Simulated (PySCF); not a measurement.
C2H7FOSi2, SMILES C=C[Si@@H](F)O[SiH3]. Heavy atoms are numbered as in [CH2:1]=[CH:2][Si@@H:3]([F:4])[O:5][SiH3:6]. Hydrogens are named by the atom that carries them.

Geometry: PBE-D3(BJ)/def2-SVP. The structure was generated by enumeration; whether it is a known compound was not checked. The values are those of a single conformer.

Method: PBE0/def2-TZVP (PySCF).

ESP charges are fitted to the potential on shells at 1.4 to 2.0 van der Waals radii. Atomic charges (e), one atom of each kind:

```csv
atom,IAO,ESP fit,meta-Löwdin,Löwdin,Mulliken
C1 (CH2),-0.25,-0.32,-0.20,-0.19,-0.24
C2 (CH),-0.49,-0.29,-0.40,-0.30,-0.28
Si3 (SiH),1.40,0.62,1.24,0.11,0.67
F4,-0.54,-0.27,-0.51,-0.02,-0.33
O5,-0.88,-0.34,-0.82,-0.02,-0.41
Si6 (SiH3),0.86,0.33,0.73,0.17,0.29
H on C1,0.16,0.19,0.13,0.13,0.16
H on C2,0.16,0.17,0.13,0.15,0.13
H on Si3,-0.16,-0.09,-0.12,-0.03,-0.04
H on Si6,-0.14,-0.07,-0.11,-0.04,-0.03
```

Computed Mayer and Wiberg (Löwdin basis) orders of the bonds:
```csv
bond,Mayer,Wiberg
C1–C2,1.92,2.20
C2–Si3,0.99,1.10
Si3–F4,1.07,1.63
Si3–O5,1.16,1.56
O5–Si6,1.11,1.54
```
